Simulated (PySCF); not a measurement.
# C₆ coefficients of unlike pairs at UHF

Calculated with PySCF 2.14 from the dipole response of each species, C₆(A,B) = (3/π) ∫ α_A(iu) α_B(iu) du, in atomic units, from isotropic polarisabilities. For ions this is the dispersion term alone; charge-induced terms of lower order in 1/R come first.

| species | configuration | basis | relativity | α (bohr³) | C₆ (like pair) |
| --- | --- | --- | --- | --- | --- |
| Bi³⁺ | [Xe] 4f14 5d10 6s2 (1S) | aug-cc-pwCVTZ-DK3 with one added diffuse shell each of s, d, f type (12s10p9d6f1g) | spin-free X2C | 11.07 | 67.23 |
| At³⁺ | [Xe] 4f14 5d10 6s2 6p2 (3P) | aug-cc-pwCVTZ-DK3 with one added diffuse shell each of s, d, f type (12s10p9d6f1g) | spin-free X2C | 11.53 | 80.51 |
| Bi⁻ | [Xe] 4f14 5d10 6s2 6p4 (3P) | aug-cc-pVTZ-PP with one added diffuse shell each of d, f type with ECP60MDF (6s5p5d3f) | core potential | 153.2 | 2573 |
| In²⁺ | [Kr] 4d10 5s1 (2S) | aug-cc-pwCVTZ-PP with ECP28MDF (8s7p6d4f1g) | core potential | 17.51 | 82.20 |

Problem. Estimate C₆ for In²⁺ with Bi⁻.

Solution. The integral gives 425.3. The combination rule 2 C_A C_B / (C_A α_B/α_A + C_B α_A/α_B) gives 417.4 and the geometric mean 459.9.

No spin-orbit coupling is included, so At³⁺, Bi⁻, close to jj coupling, stand for model states.

The other pairs:

```json
{"pair": "In²⁺, At³⁺", "C₆": "78.26"}
{"pair": "In²⁺, Bi³⁺", "C₆": "72.02"}
{"pair": "At³⁺, Bi³⁺", "C₆": "73.50"}
{"pair": "Bi⁻, Bi³⁺", "C₆": "335.9"}
{"pair": "Bi⁻, At³⁺", "C₆": "361.4"}
```
